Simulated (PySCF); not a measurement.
Si(F)2(Me)2 (C2H6F2Si), SMILES C[Si](C)(F)F.

Coordinates come from a ωB97X-D3(BJ)/def2-SVP optimisation.

Two levels are set side by side: PBE/def2-TZVP (PySCF) and r2SCAN/def2-TZVP (PySCF). Same geometry, gas phase. Differences are taken from unrounded values.

```
quantity                       PBE
---------------------------  -----
orbital gap (eV)              7.69
highest occupied level (eV)  -7.61
lowest empty level (eV)       0.09
dipole moment (D)             2.43
mean polarisability (bohr³)   48.7
```

Q: These are the PBE values. What does r2SCAN give? (Estimate from the structure and the level; the computed values follow.)

A: 
| quantity | r2SCAN | PBE minus r2SCAN |
|---|---|---|
| orbital gap (eV) | 8.83 | -1.13 |
| highest occupied level (eV) | -7.94 | 0.33 |
| lowest empty level (eV) | 0.89 | -0.80 |
| dipole moment (D) | 2.47 | -0.05 |
| mean polarisability (bohr³) | 47.1 | 1.6 |

Rough cost on one machine, each run with all the roots and properties that it gave: r2SCAN against PBE about 4 times.
